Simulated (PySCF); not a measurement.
Spinor energies of Rf⁺ (rutherfordium, charge +1)

Start: [Rn] 5f14 6d1 7s2; 6d3/2 filled at m_j = +3/2. Calculated with PySCF 2.14 in dyall-v3z (32s29p20d14f2g, 335 functions): generalised Hartree-Fock with the X2C-1e Hamiltonian and a Gaussian nucleus; one run each with spin-orbit coupling (SO) switched off, then screened by Boettger's factors.

| spinor shell | electrons | ε, spin-free (eV) | ε, screened SO (eV) | weight of nominal j (screened SO) | rms radius, screened SO (bohr) |
| --- | --- | --- | --- | --- | --- |
| 1s1/2 | 2 | -157956.2 | -157773.8 | 1.000 | 0.0125 |
| 2s1/2 | 2 | -31238.7 | -31179.7 | 1.000 | 0.0508 |
| 2p1/2 | 2 | -24737.7 | -30185.6 | 1.000 | 0.0420 |
| 2p3/2 | 4 | -24737.7 | -23008.8 | 1.000 | 0.0532 |
| 3s1/2 | 2 | -8293.9 | -8274.3 | 1.000 | 0.130 |
| 3p1/2 | 2 | -6522.3 | -7816.6 | 1.000 | 0.123 |
| 3p3/2 | 4 | -6522.3 | -6095.0 | 1.000 | 0.145 |
| 3d3/2 | 4 | -5214.1 | -5401.1 | 1.000 | 0.125 |
| 3d5/2 | 6 | -5214.1 | -5078.5 | 1.000 | 0.131 |
| 4s1/2 | 2 | -2319.1 | -2312.4 | 1.000 | 0.278 |
| 4p1/2 | 2 | -1736.5 | -2096.3 | 1.000 | 0.276 |
| 4p3/2 | 4 | -1736.5 | -1615.2 | 1.000 | 0.316 |
| 4d3/2 | 4 | -1231.4 | -1280.1 | 1.000 | 0.311 |
| 4d5/2 | 6 | -1231.4 | -1194.6 | 1.000 | 0.322 |
| 4f5/2 | 6 | -740.63 | -751.05 | 1.000 | 0.304 |
| 4f7/2 | 8 | -740.63 | -727.14 | 1.000 | 0.308 |
| 5s1/2 | 2 | -574.79 | -572.66 | 1.000 | 0.561 |
| 5p1/2 | 2 | -384.22 | -479.39 | 1.000 | 0.577 |
| 5p3/2 | 4 | -384.22 | -351.74 | 1.000 | 0.662 |
| 5d3/2 | 4 | -203.57 | -214.45 | 1.000 | 0.722 |
| 5d5/2 | 6 | -203.57 | -194.69 | 1.000 | 0.751 |
| 6s1/2 | 2 | -99.090 | -98.608 | 1.000 | 1.22 |
| 6p1/2 | 2 | -49.686 | -67.191 | 1.000 | 1.35 |
| 6p3/2 | 4 | -49.686 | -43.844 | 0.998 | 1.63 |
| 5f5/2 | 6 | -35.997 | -37.186 | 0.999 | 1.00 |
| 5f7/2 | 8 | -35.997 | -33.713 | 1.000 | 1.03 |
| 7s1/2 | 2 | -14.468 | -14.447 | 0.908 | 3.28 |
| 6d3/2 | 1 | -13.773 | -14.182 | 0.997 | 2.53 |

| quantity | spin-free | screened SO |
| --- | --- | --- |
| E (hartree) | -38456.24937 | -38664.37009 |
| M_J | 3/2 | 3/2 |
| ⟨J²⟩ | 3.897 | 3.791 |
| ⟨L²⟩ | 6.514 | 7.402 |
| ⟨S²⟩ | 1.032 | 1.866 |

Each row is a mean over spinors that exchange with the open shell spreads, by up to 1.596 eV (6p1/2).

Breit and QED terms are absent; they matter most for the inner s and p1/2 levels.

Densities and radii are taken from the X2C orbitals without a picture-change correction, which distorts them close to the nucleus.

Without spin-orbit coupling the j labels of p, d and f shells carry no meaning; the spin-free column gives the mean over the occupied spinors of each nl shell, and its ⟨J²⟩ belongs to a mixture of degenerate components.

Of two timed runs behind this, the shorter took 1.8 min of wall time and the longer 2.6 min, on 8 threads of Intel Xeon 6975P-C. The hosts were shared, so the times are rough. Work shared with other runs, such as the integrals, isn't counted.
